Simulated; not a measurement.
Q: Isoelectronic series with 15 electrons, all held in the configuration [Ne] 3s2 3p3, which need not be the ground one along the series. Method: scalar-relativistic Kohn-Sham, PBEsol, spin-polarised, spherical densities, finite nucleus; open shells are filled with parallel spins first (spin-orbit coupling, left out, can overturn this in heavy ions); Fermi nuclear charge, rms radius of each element as measured or else 0.836 A^(1/3) + 0.57 fm; computed with a radial shooting solver on a logarithmic mesh with Libxc functionals. Total energies (hartree) and orbital eigenvalues (Ry):

ion    E (hartree)      3p up    3s down      3s up    2p down
Pt63+  -13811.4706  -515.3248  -551.2848  -554.1595  -1246.993
Pb67+  -15465.0868  -581.5835  -625.7093  -628.7726  -1401.728
Po69+  -16337.3253  -616.3845  -665.2354  -668.3944  -1482.896
Rn71+  -17240.9958  -652.3188  -706.3747  -709.6303  -1566.640
Ra73+  -18177.5599  -689.4004  -749.2042  -752.5574  -1652.992
Th75+  -19147.8557  -727.6450  -793.7813  -797.2330  -1741.986
U77+   -20153.1835  -767.0682  -840.1825  -843.7337  -1833.658
Pu79+  -21195.1101  -807.6861  -888.4975  -892.1489  -1928.043
Cm81+  -22275.7517  -849.5151  -938.8407  -942.5934  -2025.176

Estimate the row of Hg65+.

A: E (hartree) -14623.4238; 3p up -547.9015; 3s down -587.7430; 3s up -590.7115; 2p down -1323.104.

Run times: 10 timed runs behind this took 0.18 to 0.19 s of wall time each (median 0.19 s), on one thread (processor not recorded).
